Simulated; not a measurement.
Reactions of `N=[C](O)[GaH2]`.

Computed with an electronic-structure code on PBE0-D4/def2-TZVP structures; ΔE is electronic, products minus reactants. CBS: MP2 limit from def2 TZ/QZ plus the TZ coupled-cluster correction, frozen cores. This one scheme is used for every species. DFT in def2-TZVPP. def2 core potentials past Kr. For Ga, Sb outer-core shells are correlated without core-valence functions, which leaves a few kJ/mol of doubt a bond. Scalar relativity is left out up to krypton. Each species was taken in one conformer, which may not be the lowest. Close contacts that the SMILES don't draw, and that count in the energies: Ga···O 2.20 Å in `O[Si](O)(O)[O][GaH2]`.

| reaction | HF/CBS(def2) (kcal/mol) | ωB97X-V (kcal/mol) | r2SCAN-D4 (kcal/mol) | CCSD/CBS(def2) (kcal/mol) |
| --- | --- | --- | --- | --- |
| `N=[C](O)[GaH2]` + `BC` → `C[BH][GaH2]` + `N=CO` | 1.4 | 0.7 | -0.6 | 0.3 |
| `N=[C](O)[GaH2]` + `[OH][SbH2]` → `[GaH2][O][SbH2]` + `N=CO` | -25.4 | -22.1 | -22.4 | -22.1 |
| `N=[C](O)[GaH2]` + silanol → `[SiH3][O][GaH2]` + `N=CO` | -28.4 | -23.9 | -24.2 | -23.7 |
| `N=[C](O)[GaH2]` + orthosilicic acid → `O[Si](O)(O)[O][GaH2]` + `N=CO` | -26.6 | -26.4 | -27.1 | -25.7 |
| `N=[C](O)[GaH2]` + H–F → `[F][GaH2]` + `N=CO` | -33.6 | -28.5 | -28.7 | -26.0 |
| `N=[C](O)[GaH2]` + `NB1CS1` → `[GaH2][NH]B1CS1` + `N=CO` | -18.2 | -15.6 | -16.1 | -16.8 |
| `N=[C](O)[GaH2]` + `[NH2][AlH2]` → `N=C(O)[NH][AlH2]` + `[GaH3]` | -4.6 | -1.8 | -1.8 | 0.8 |
| `N=[C](O)[GaH2]` + H₂ → `N=CO` + `[GaH3]` | -14.5 | -8.0 | -6.9 | -7.4 |

Problem. Give the CCSD(T)/CBS values in the same order. (Best estimate.)

Solution. The calculation gave: 0.7, -21.9, -23.2, -25.8, -25.1, -16.7, 1.4, -5.9 kcal/mol.

Largest T1 diagnostic: 0.016, for `[GaH2][O][SbH2]`.

Wall times of runs on species here (2 to 11 atoms): PBE0-D4/def2-TZVPP single point (18 runs), 0.05 to 14 s each on 2 to 4 threads, plus one NVIDIA H100 GPU for one of the runs; PBE0-D4/def2-TZVP vibrational analysis (17 runs), 0.15 s to 4.1 min each on 2 to 4 threads, plus one NVIDIA H100 GPU for 2 of the runs. They ran on various AMD EPYC, Arm Neoverse and Intel Xeon processors (where recorded). Some hosts and some GPUs were shared with other jobs. The program was a development build.
